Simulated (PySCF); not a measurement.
Atoms are numbered as in `[CH3:1][O:2][SiH2:3][O:4][CH3:5]`. Each H is labelled by its parent atom.

No solvent, fast rotation and ring inversion assumed for equivalent nuclei, single conformer, no relativistic terms. PBE0-D3(BJ)/def2-SVP geometry; shielding tensors at PBE0/pcSseg-1 (GIAO); PySCF 2.14.0 with density-fitted response routines.

References, each an isolated molecule treated in the same way: 13C (σ = 184.41 ppm) and 1H (σ = 31.27 ppm) and 29Si (σ = 351.99 ppm) vs TMS; H2O for 17O (σ = 334.56 ppm).

```json
{"atoms": "O2/O4", "nucleus": "17O", "count": "2", "Hirshfeld charge": "-0.24", "δ (ppm)": "?"}
{"atoms": "Si3", "nucleus": "29Si", "count": "1", "Hirshfeld charge": "0.44", "δ (ppm)": "?"}
{"atoms": "C1/C5", "nucleus": "13C", "count": "2", "Hirshfeld charge": "-0.03", "δ (ppm)": "53.2"}
{"atoms": "H(Si3)", "nucleus": "1H", "count": "2", "Hirshfeld charge": "-0.08", "δ (ppm)": "4.54"}
{"atoms": "H(C1)/H(C5)", "nucleus": "1H", "count": "6", "Hirshfeld charge": "0.04", "δ (ppm)": "3.66"}
```

Question: Estimate the values marked ?.

Answer: 
- O2/O4: 35.4 ppm, oxygen bonded to C, Si
- Si3: -22.7 ppm, silicon bonded to 2 O, 2 H

Shifts are as computed. Against solution values, carbons near 30 ppm lie about +2 ppm off and those near 130 ppm about +5 ppm. Of 1211 compounds with measured shifts, 218 miss one by over three times the rms of a fit or turn the order of signals round; such compounds aren't used in these exercises. Experimental scales use liquid or dissolved standards, which lie at an offset from isolated H2O (liquid H2O: subtract about 36 ppm).

Run time: the PBE0/pcSseg-1 NMR shielding run behind this (13 atoms in its input) needed 21 s of wall time on one thread of Intel Xeon Platinum 8259CL, with a peak memory of 0.64 GiB. The host was shared with other jobs, which can slow a run.
